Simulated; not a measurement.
C₃H₉InSi (`C=[CH][In]([CH3])[SiH3]`), 14 atoms. Total charge 0; spin multiplicity 1. Correlated methods include outer-core shells of In, which these sets cover unevenly. In: def2 effective core potential. All runs use 4 threads of an Intel Xeon Platinum 8259CL on a shared host. Correlated methods freeze the cores.

Q: How many basis functions does each run have, and how long does it take? RKS BHLYP-D4/def2-TZVPP energy; RKS PBE0-D4/def2-SVP energy; RHF-CCSD(T)/def2-SVP energy; direct RPA on PBE orbitals/def2-TZVPP energy; RKS HSE06 (plane-wave form)-D4/def2-TZVPP energy; RHF-MP2/def2-QZVPP energy; RKS ωB97M-V/def2-SVP energy; RKS ωB97M-V/def2-QZVPP energy; RKS PBE-D4/def2-TZVPP energy and forces; RHF-MP2/def2-TZVPP energy; RKS PBE0-D4/def2-TZVP frequencies; RKS PBE0-D4/def2-TZVP relaxation (20 steps). (Estimate.)

A: Computed: Other jobs shared the machine, so times are rough.

```
                                    level                    job  functions  wall time  peak host memory (GiB)
                     RKS PBE0-D4/def2-SVP                 energy        131      1.6 s                    0.37
                    RKS PBE-D4/def2-TZVPP      energy and forces        311      4.1 s                    0.48
                  RKS BHLYP-D4/def2-TZVPP                 energy        311        5 s                       1
RKS HSE06 (plane-wave form)-D4/def2-TZVPP                 energy        311      5.5 s                     1.1
                     RKS ωB97M-V/def2-SVP                 energy        131      5.5 s                    0.51
                       RHF-MP2/def2-TZVPP                 energy        311        7 s                    0.96
    direct RPA on PBE orbitals/def2-TZVPP                 energy        311      9.5 s                    0.99
                     RHF-CCSD(T)/def2-SVP                 energy        131       12 s                    0.94
                   RKS ωB97M-V/def2-QZVPP                 energy        593       29 s                     2.9
                       RHF-MP2/def2-QZVPP                 energy        593       38 s                     4.6
                    RKS PBE0-D4/def2-TZVP  relaxation (20 steps)        234      100 s                    0.79
                    RKS PBE0-D4/def2-TZVP            frequencies        234    5.5 min                    0.82
```
